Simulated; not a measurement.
Results of a calculation; reference values are marked as such.
Rn+, configuration [Hg] 6p4 6d1 (not the ground configuration).

Level of theory: scalar-relativistic Kohn-Sham, BLYP, spin-polarised, spherical densities, finite nucleus; open shells are filled with parallel spins first (spin-orbit coupling, left out, can overturn this in heavy ions); Fermi nuclear charge, rms radius 5.6915 fm (a radial shooting solver on a logarithmic mesh with Libxc functionals).

Energy parts (hartree):
| part | energy |
|---|---|
| total | -23547.6691 |
| kinetic | 26983.1130 |
| electron-nucleus | -59022.3499 |
| Hartree | 8911.6945 |
| exchange-correlation | -420.1266 |

Orbitals (lengths in bohr, moments of r in powers of bohr; r(max) is where P^2 peaks):
\begin{tabular}{lrrrr}
orbital & occ. & eigenvalue (hartree) & <1/r> & r(max) \\ \hline
1s up & 1 & -3622.503 & 109.2 & 0.009128 \\
1s down & 1 & -3622.501 & 109.2 & 0.009128 \\
2s up & 1 & -660.1036 & 25.70 & 0.05343 \\
2s down & 1 & -660.1026 & 25.70 & 0.05343 \\
2p up & 3 & -560.0818 & 22.18 & 0.04490 \\
2p down & 3 & -560.0803 & 22.18 & 0.04490 \\
3s up & 1 & -162.2375 & 9.515 & 0.1508 \\
3s down & 1 & -162.2363 & 9.515 & 0.1508 \\
3p up & 3 & -133.9408 & 8.506 & 0.1519 \\
3p down & 3 & -133.9394 & 8.506 & 0.1519 \\
3d up & 5 & -106.7575 & 7.949 & 0.1239 \\
3d down & 5 & -106.7562 & 7.949 & 0.1239 \\
4s up & 1 & -39.01508 & 4.123 & 0.3375 \\
4s down & 1 & -39.01298 & 4.123 & 0.3375 \\
4p up & 3 & -29.74607 & 3.679 & 0.3576 \\
4p down & 3 & -29.74389 & 3.680 & 0.3576 \\
4d up & 5 & -19.54316 & 3.317 & 0.3621 \\
4d down & 5 & -19.54073 & 3.318 & 0.3621 \\
4f up & 7 & -8.42201 & 2.951 & 0.3206 \\
4f down & 7 & -8.41933 & 2.951 & 0.3206 \\
5s up & 1 & -7.86290 & 1.792 & 0.7195 \\
5s down & 1 & -7.85679 & 1.792 & 0.7195 \\
5p up & 3 & -5.15371 & 1.544 & 0.8003 \\
5p down & 3 & -5.14771 & 1.545 & 0.8005 \\
5d up & 5 & -2.15665 & 1.222 & 0.9348 \\
5d down & 5 & -2.14627 & 1.226 & 0.9344 \\
6s up & 1 & -1.24176 & 0.7109 & 1.634 \\
6s down & 1 & -1.19752 & 0.7174 & 1.623 \\
6p up & 3 & -0.68284 & 0.5555 & 1.997 \\
6p down & 1 & -0.63147 & 0.5548 & 1.987 \\
6d up & 1 & -0.19819 & 0.3179 & 3.197 \\
\end{tabular}

The highest occupied level is 6d up at -5.393 eV. The spin density at the nucleus is -15.32 e/bohr^3 (1s -1.21, 2s 0.28, 3s 0.43, 4s 0.34, 5s 0.74, 6s -15.90).

The run behind this took 0.3 s on one thread (processor not recorded).
